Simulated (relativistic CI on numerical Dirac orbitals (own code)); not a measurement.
Radial Dirac CI calculation of Cn26+: levels, rates and radial parameters.

Command:

```sh
python run_levels.py task.json out
```

Input:

```
atom Cn  Z=112  charge=26  electrons=86
nucleus A=285  rms_radius_fm=6.0716
hamiltonian dirac-coulomb  breit=on  qed=on  c_scale=1
orbitals kli  potential=per-configuration
slater_scale 1
correlation none
mixing on
configurations
  [Xe] 4f14 5d10 5f6 6s2
  [Xe] 4f14 5d10 5f8
  [Xe] 4f14 5d10 5f7 6s
  [Xe] 4f14 5d10 5f6 6s 6p
  [Xe] 4f14 5d10 5f4 6s2 6p2
  [Xe] 4f14 5d10 5f5 6s2 6p
  [Xe] 4f14 5d10 5f7 6p
  [Xe] 4f14 5d10 5f6 6p2
  [Xe] 4f14 5d10 5f5 5g 6s2
  [Xe] 4f14 5d9 5f7 6s2
end
```

Hardware: one thread of Neoverse-V2, on a shared host. Rates were computed among at most 500 levels.

How large is the problem, and how long does it take?

19548 determinants at the lowest M give 19548 levels; 83 SCF iterations in all; about 54 s of CPU and 1.2 GiB at the peak.
